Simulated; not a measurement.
`B[CH]([SiH3])[ZnH]` + `CC(=S)CF` → `BCC(C)=S` + `F[CH]([SiH3])[ZnH]`  (formal exchange of groups at a B–C bond)

Program: an electronic-structure code. Geometries: PBE0-D4/def2-TZVP. ΔE: electronic, gas phase. CCSD(T)/CBS is the MP2 limit (def2-TZVPP, def2-QZVPP) plus CCSD(T) − MP2 in def2-TZVPP, frozen cores. DFT in def2-TZVPP. Scalar relativity is left out up to krypton. One conformer a species, not always the lowest.

`B[CH]([SiH3])[ZnH]`:

```xyz
11

B     1.467    0.144   -0.668
C     0.184    0.617   -0.029
Si   -0.521   -0.368    1.391
Zn   -0.995    0.156   -1.557
H     1.724   -1.032   -0.716
H     2.226    0.908   -1.199
H     0.068    1.700    0.086
H    -1.957   -0.050    1.645
H     0.214   -0.099    2.656
H    -0.428   -1.821    1.082
H    -1.983   -0.155   -2.691
```

`CC(=S)CF`:

Cartesian coordinates in Å:
```
C 1.242 0.326 -0.136
C 0.004 -0.438 -0.437
S -0.107 -1.604 -1.552
C -1.215 -0.085 0.366
F -0.977 0.927 1.274
H 1.061 1.397 -0.275
H 2.063 -0.003 -0.768
H 1.504 0.208 0.920
H -1.559 -0.966 0.916
H -2.016 0.237 -0.306
```

`BCC(C)=S`:

Cartesian coordinates in Å:
```
B 0.079 -0.527 1.704
C -0.845 -0.285 0.469
C -0.163 -0.360 -0.852
C 0.678 0.819 -1.210
S -0.303 -1.659 -1.814
H -0.425 -0.752 2.764
H 1.269 -0.446 1.623
H -1.723 -0.935 0.509
H -1.208 0.743 0.662
H 1.365 1.057 -0.390
H 0.035 1.697 -1.341
H 1.241 0.648 -2.124
```

`F[CH]([SiH3])[ZnH]`:

```xyz
9

F    -0.183   -1.374   -1.379
C    -0.534   -0.477   -0.341
Si    0.882   -0.317    0.883
Zn   -1.062    1.237   -1.170
H    -1.402   -0.908    0.176
H     2.069    0.301    0.235
H     0.401    0.594    1.961
H     1.291   -1.617    1.481
H    -1.462    2.561   -1.847
```

Q: Is it downhill or uphill in electronic energy at CCSD(T)/CBS, and by how much? (Estimate.)

A: the program gave: Uphill: ΔE = +95.9 kJ/mol.

Q: What do these levels give: PBE-D4, r2SCAN-D4, ωB97X-V, B2PLYP, PBE, r2SCAN, PBE0, MP2/def2-TZVPP, HF/def2-QZVPP, MP2/def2-QZVPP, SCS-MP2/def2-QZVPP, MP2/CBS(def2)? (Best estimate.)

A: The calculation gave: PBE-D4 89.0, r2SCAN-D4 95.6, ωB97X-V 89.3, B2PLYP 91.7, PBE 88.2, r2SCAN 95.6, PBE0 94.1, MP2/def2-TZVPP 104.6, HF/def2-QZVPP 88.5, MP2/def2-QZVPP 102.0, SCS-MP2/def2-QZVPP 96.8, MP2/CBS(def2) 100.3 kJ/mol.

Largest T1 diagnostic among the species: 0.015.

From PBE to PBE0 (25 % exact exchange), in def2-TZVPP and without D4, ΔE moves by +5.8 kJ/mol. In def2-TZVPP, CCSD(T) changes the Hartree–Fock value by +11.2 kJ/mol (the triples alone add +2.6 kJ/mol) and MP2 changes it by +15.6 kJ/mol.

Wall times of runs on species here (9 to 12 atoms): PBE-D4/def2-TZVPP single point (4 runs), 1.9 to 3.1 s each; PBE0-D4/def2-TZVPP single point (4 runs), 2.2 to 3.5 s each; wB97X-V/def2-TZVPP single point (4 runs), 6 to 9.5 s each; MP2/def2-QZVPP single point (2 runs), 19 to 35 s each; PBE0-D4/def2-TZVP vibrational analysis (2 runs), 2.2 to 2.3 min each; CCSD(T)/def2-TZVPP single point (2 runs), 1.8 to 3.1 min each. They ran on 4 threads of Arm Neoverse V1 or Arm Neoverse V2 (where recorded). Some hosts were shared, so the times are rough. The program was a development build.
